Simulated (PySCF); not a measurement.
Al2(mu-Me)2(F)4 (C2H6Al2F4), SMILES [CH3][Al]([F])[F].[CH3][Al]([F])[F] (of the two monomers; the molecule is their bridged dimer), neutral, multiplicity 1.

Coordinates come from a r2SCAN-D4/def2-SVP optimisation. The isomer is the one that the SMILES or the coordinates give; other isomers of the formula were not compared.

Level of theory: M06-2X/def2-TZVP in PySCF.

The molecule is in vacuum.

Computed frontier levels, gap, dipole moment:
```yaml
highest_occupied_level: -10.77 eV
lowest_empty_level: 0.42 eV
orbital_gap: 11.19 eV
dipole_moment: 0.020 e·Å
quadrupole, principal values (traceless, Buckingham form, about the centre of nuclear charge): -14.75, -9.45, 24.20 D·Å
```
